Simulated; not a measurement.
The osmium ion Os4+, configuration [Xe] 4f14 5d3 6d1 (not the ground configuration). Method: scalar-relativistic Kohn-Sham, Wu-Cohen GGA, spin-polarised, spherical densities, point nucleus; open shells are filled with parallel spins first (spin-orbit coupling, left out, can overturn this in heavy ions); computed with a radial shooting solver on a logarithmic mesh with Libxc functionals.

Unscreened Slater integrals over Kohn-Sham orbitals (cm^-1). They are taken over the spin-up orbitals.

\begin{tabular}{lr}
integral & value \\ \hline
F0(6d,6d) & 55671 \\
F2(6d,6d) & 30439 \\
F4(6d,6d) & 21061 \\
F0(6d,5d) & 69561 \\
F2(6d,5d) & 19513 \\
F4(6d,5d) & 9391.8 \\
G0(6d,5d) & 4563.9 \\
G2(6d,5d) & 6127.0 \\
G4(6d,5d) & 5169.9 \\
F0(6d,5p) & 71954 \\
F2(6d,5p) & 16195 \\
G1(6d,5p) & 8892.6 \\
G3(6d,5p) & 6435.7 \\
F0(6d,4f) & 75822 \\
F2(6d,4f) & 8368.3 \\
F4(6d,4f) & 3584.8 \\
G1(6d,4f) & 2399.0 \\
G3(6d,4f) & 2407.7 \\
G5(6d,4f) & 1970.7 \\
F0(5d,5d) & 132930 \\
F2(5d,5d) & 70789 \\
F4(5d,5d) & 47502 \\
F0(5d,5p) & 148420 \\
F2(5d,5p) & 75376 \\
G1(5d,5p) & 91067 \\
G3(5d,5p) & 56835 \\
F0(5d,4f) & 168970 \\
F2(5d,4f) & 42010 \\
F4(5d,4f) & 20092 \\
G1(5d,4f) & 15076 \\
G3(5d,4f) & 13860 \\
G5(5d,4f) & 10998 \\
F0(5p,5p) & 172920 \\
F2(5p,5p) & 93783 \\
F0(5p,4f) & 211420 \\
F2(5p,4f) & 67381 \\
G2(5p,4f) & 27773 \\
G4(5p,4f) & 22976 \\
F0(4f,4f) & 362890 \\
F2(4f,4f) & 177630 \\
F4(4f,4f) & 112530 \\
F6(4f,4f) & 81276 \\
\end{tabular}

Derived for the open shells (J is the average intra-shell exchange parameter used in DFT+U). 5d: Racah B = F2/49 - 5 F4/441 = 906.1 cm^-1, C = 35 F4/441 = 3770 cm^-1, C/B = 4.16, F4/F2 = 0.671, J = (F2 + F4)/14 = 8449 cm^-1. 6d: Racah B = F2/49 - 5 F4/441 = 382.4 cm^-1, C = 35 F4/441 = 1672 cm^-1, C/B = 4.37, F4/F2 = 0.692, J = (F2 + F4)/14 = 3679 cm^-1.

The calculation behind this took 0.34 s of wall time on one thread (processor not recorded).
